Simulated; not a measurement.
Reaction (ligand exchange at a B–Br bond): `C[SiH2]BBr` + NH₃ → `C[SiH2]BN` + HBr

Calculated with an electronic-structure code (gas phase, PBE0-D4/def2-TZVP geometries, no zero-point term in ΔE). CBS: MP2 limit from def2 TZ/QZ plus the TZ coupled-cluster correction, frozen cores. This one scheme is used for every species. For Br outer-core shells are correlated without core-valence functions, which leaves a few kJ/mol of doubt a bond. Scalar relativity is left out up to krypton. Each species was taken in one conformer, which may not be the lowest.

```
     species  MP2/def2-QZVPP energy (Eh)
`C[SiH2]BBr`                 -2928.53636
         NH₃                   -56.47584
 `C[SiH2]BN`                  -411.37223
         HBr                 -2573.65765
```

Problem. Work out ΔE.

Solution. ΔE = (-411.37223) + (-2573.65765) − (-2928.53636) − (-56.47584) = -0.01768 Eh = -46.4 kJ/mol. CCSD(T)/CBS gives -47.6 kJ/mol.

Largest T1 diagnostic among the species: 0.012.

Wall-clock times of runs on species here: MP2/def2-QZVPP single point (2 runs), 16 to 35 s each. They ran on 2 to 4 threads of Arm Neoverse V2 or Intel Xeon at 2.6 GHz. Shared hosts; development build.
